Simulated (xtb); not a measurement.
xtb input (GFN1-xTB):

```bash
xtb mol.xyz --gfn 1 --sp --chrg -1 --uhf 0
```
mol.xyz:
```
3

B      0.17400691    -0.05076612    -0.13535658
H     -0.03736132    -0.39695810     1.04607708
H     -0.83267324     0.65078873    -0.36929415
```

Output:

```
           -------------------------------------------------
          |                Calculation Setup                |
           -------------------------------------------------

           -------------------------------------------------
          |                 G F N 1 - x T B                 |
           -------------------------------------------------

        Reference                      10.1021/acs.jctc.7b00118
      * Hamiltonian:
        H0-scaling (s, p, d)           1.850000    2.250000    2.000000
        zeta-weighting                 0.000000
      * Dispersion:
        s8                             2.400000
        a1                             0.630000
        a2                             5.000000
        s9                             0.000000
      * Repulsion:
        kExp                           1.500000
        rExp                           1.000000
      * Coulomb:
        alpha                          2.000000
        third order                    atomic
        anisotropic                    false
      * Halogen bond correction:
        rad-scale                      1.300000
        damping                        0.440000

          ...................................................
          :                      SETUP                      :
          :.................................................:
          :  # basis functions                   8          :
          :  # atomic orbitals                   8          :
          :  # shells                            6          :
          :  # electrons                         6          :
          :  # halogen bonds                     0          :
          :  max. iterations                   250          :
          :  Hamiltonian                  GFN1-xTB          :
          :  restarted?                      false          :
          :  GBSA solvation                  false          :
          :  PC potential                    false          :
          :  electronic temp.          300.0000000     K    :
          :  accuracy                    1.0000000          :
          :  -> integral cutoff          0.2500000E+02      :
          :  -> integral neglect         0.1000000E-07      :
          :  -> SCF convergence          0.1000000E-05 Eh   :
          :  -> wf. convergence          0.2000000E-04 e    :
          :  Broyden damping             0.4000000          :
          :  net charge                         -1          :
          :  unpaired electrons                  0          :
          ...................................................

 iter      E             dE          RMSdq      gap      omega  full diag
   1     -2.5384034 -0.253840E+01  0.818E+00    1.71       0.0  T
   2     -2.5385101 -0.106698E-03  0.494E+00    1.70       1.0  T
   3     -2.5386999 -0.189813E-03  0.195E-01    1.68       1.0  T
   4     -2.5387535 -0.536218E-04  0.150E-01    1.67       1.0  T
   5     -2.5388585 -0.104947E-03  0.295E-02    1.63       2.0  T
   6     -2.5388635 -0.500998E-05  0.891E-03    1.62       6.5  T
   7     -2.5388633  0.147490E-06  0.933E-03    1.61       6.2  T
   8     -2.5388640 -0.662458E-06  0.118E-03    1.62      48.9  T
   9     -2.5388640 -0.101885E-07  0.110E-05    1.62    5260.0  T
  10     -2.5388640 -0.875300E-12  0.607E-08    1.62  100000.0  T

   *** convergence criteria satisfied after 10 iterations ***

         #    Occupation            Energy/Eh            Energy/eV
      -------------------------------------------------------------
         1        2.0000           -0.3024484              -8.2300
         2        2.0000           -0.1951744              -5.3110
         3        2.0000           -0.1274578              -3.4683 (HOMO)
         4                         -0.0679839              -1.8499 (LUMO)
         5                          0.1970285               5.3614
         6                          0.2287272               6.2240
         7                          0.3992670              10.8646
         8                          0.5077414              13.8163
      -------------------------------------------------------------
                  HL-Gap            0.0594739 Eh            1.6184 eV
             Fermi-level           -0.0977125 Eh           -2.6589 eV

 SCC (total)                   0 d,  0 h,  0 min,  0.001 sec
 SCC setup                      ...        0 min,  0.000 sec (  5.824%)
 Dispersion                     ...        0 min,  0.000 sec (  2.813%)
 classical contributions        ...        0 min,  0.000 sec (  1.585%)
 integral evaluation            ...        0 min,  0.000 sec ( 14.176%)
 iterations                     ...        0 min,  0.000 sec ( 51.558%)
 molecular gradient             ...        0 min,  0.000 sec ( 16.199%)
 printout                       ...        0 min,  0.000 sec (  7.357%)

         :::::::::::::::::::::::::::::::::::::::::::::::::::::
         ::                     SUMMARY                     ::
         :::::::::::::::::::::::::::::::::::::::::::::::::::::
         :: total energy              -2.524066635641 Eh    ::
         :: gradient norm              0.016520183449 Eh/a0 ::
         :: HOMO-LUMO gap              1.618365978851 eV    ::
         ::.................................................::
         :: SCC energy                -2.538863991205 Eh    ::
         :: -> electrostatic           0.128745936035 Eh    ::
         :: repulsion energy           0.015017603716 Eh    ::
         :: dispersion energy         -0.000220248152 Eh    ::
         :: halogen bond corr.         0.000000000000 Eh    ::
         :: add. restraining           0.000000000000 Eh    ::
         :: total charge              -1.000000000000 e     ::
         :::::::::::::::::::::::::::::::::::::::::::::::::::::

           -------------------------------------------------
          |                Property Printout                |
           -------------------------------------------------

    * Orbital Energies and Occupations

         #    Occupation            Energy/Eh            Energy/eV
      -------------------------------------------------------------
         1        2.0000           -0.3024484              -8.2300
         2        2.0000           -0.1951744              -5.3110
         3        2.0000           -0.1274578              -3.4683 (HOMO)
         4                         -0.0679839              -1.8499 (LUMO)
         5                          0.1970285               5.3614
         6                          0.2287272               6.2240
         7                          0.3992670              10.8646
         8                          0.5077414              13.8163
      -------------------------------------------------------------
                  HL-Gap            0.0594739 Eh            1.6184 eV
             Fermi-level           -0.0977125 Eh           -2.6589 eV

  Mulliken/CM5 charges         n(s)   n(p)   n(d)
     1B    -1.02777 -1.20199   1.616  2.411  0.000
     2H     0.01388  0.10099   0.986  0.000  0.000
     3H     0.01388  0.10099   0.986  0.000  0.000

Wiberg/Mayer (AO) data.
largest (>0.10) Wiberg bond orders for each atom

 ---------------------------------------------------------------------------
     #   Z sym  total        # sym  WBO       # sym  WBO       # sym  WBO
 ---------------------------------------------------------------------------
     1   5 B    2.032 --     3 H    1.016     2 H    1.016
     2   1 H    1.017 --     1 B    1.016
     3   1 H    1.017 --     1 B    1.016
 ---------------------------------------------------------------------------

Topologies differ in total number of bonds
Writing topology from bond orders to xtbtopo.mol

 dipole moment from electron density (au)
Note: The following floating-point exceptions are signalling: IEEE_DENORMAL
normal termination of xtb
     X       Y       Z
  -0.8578   0.2503   0.6673  total (Debye):    2.835

           -------------------------------------------------
          | TOTAL ENERGY               -2.524066635641 Eh   |
          | GRADIENT NORM               0.016520183449 Eh/α |
          | HOMO-LUMO GAP               1.618365978851 eV   |
           -------------------------------------------------

------------------------------------------------------------------------
------------------------------------------------------------------------
 total:
 SCF:
```
